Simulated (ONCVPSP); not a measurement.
## technetium: ONCV pseudisation with LDA (Perdew-Wang 92), scalar-relativistic reference atom.

technetium, optimised norm-conserving Vanderbilt (ONCV), made with ONCVPSP 4.0.1 (LDA (Perdew-Wang 92), scalar-relativistic). Core [Kr], reference 4d5 5s2. Waves: 5s: rc 2.00 bohr, ncon 5, nbas 8, qcut 2.5 1/bohr, 3 projectors, debl 2.8 Ha; p scattering state at 0.36 Ha: rc 2.05 bohr, ncon 4, nbas 8, qcut 4 1/bohr, 2 projectors, debl 2.1 Ha; 4d: rc 1.75 bohr, ncon 4, nbas 9, qcut 10.1 1/bohr, 1 projector. Local part: polynomial inside 1.65 bohr (lpopt 5, dvloc0 3 Ha). Core correction: polynomial model core, fcfact 0.45.

(1) Does the generator finish with these settings?

Answers

(1) No. ONCVPSP 4.0.1 stopped with "optimize: ERROR ps0norm > uunorm, code will stop": the continuity conditions at rc already need more norm inside rc than the all-electron wave has, so norm conservation cannot be met. It happened in the s channel.

Cost: the ONCVPSP run behind this lasted 0.33 s of wall time on one thread (processor not recorded).
